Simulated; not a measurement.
Starting geometry of a relaxation: Silacyclobutane, multiplicity 3.

```xyz
12

C      0.7443     0.2644     0.7772
C      0.8014    -0.7949    -0.3068
Si    -0.9915    -0.4605    -0.8562
C     -0.5571     1.0070     0.3359
H      1.6149     0.9343     0.7949
H      0.5920    -0.1611     1.7654
H      1.5747    -0.5852    -1.0351
H      1.0396    -1.7992     0.1043
H     -1.9862    -1.3930    -0.3198
H     -1.2261    -0.1508    -2.2363
H     -0.3455     1.9358    -0.1840
H     -1.2604     1.2031     1.1607
```
Charge 0, spin multiplicity 3.

Does this structure survive relaxation with PBE0/def2-TZVP, unrestricted as run, and what comes out?

After 25 energy evaluations the energy has fallen by 80.5 kcal/mol and it rearranges, SMILES [CH2]CC[SiH2]. Against the intended bonding: No longer counted as bonds: Si3–C4 (1.94 → 3.36 Å). The end point (C1): minimum.

Final geometry:
```xyz
12

C      0.4650     0.2180     0.8303
C      0.7347    -0.6584    -0.4004
Si    -0.8224    -1.3024    -1.2460
C     -0.2226     1.4923     0.5271
H      1.4330     0.4284     1.3195
H     -0.1080    -0.3470     1.5747
H      1.3209    -0.0987    -1.1373
H      1.3460    -1.5204    -0.1152
H     -1.7166    -1.9883    -0.2683
H     -1.5880    -0.2385    -1.9551
H     -0.0567     1.9975    -0.4172
H     -0.7852     2.0176     1.2881
```

At this level the state lies 61.6 kcal/mol above the end found at multiplicity 1. At the end point <S²> = 2.01. Bonds are judged by distance (1.2 times the sum of covalent radii, 1.32 for bridging hydrogen, 1.5 where pieces are held stiffly; atoms across a flat four-ring of two O, N, S or halogen bridges, and doubly bridged s-block atoms, are not joined).
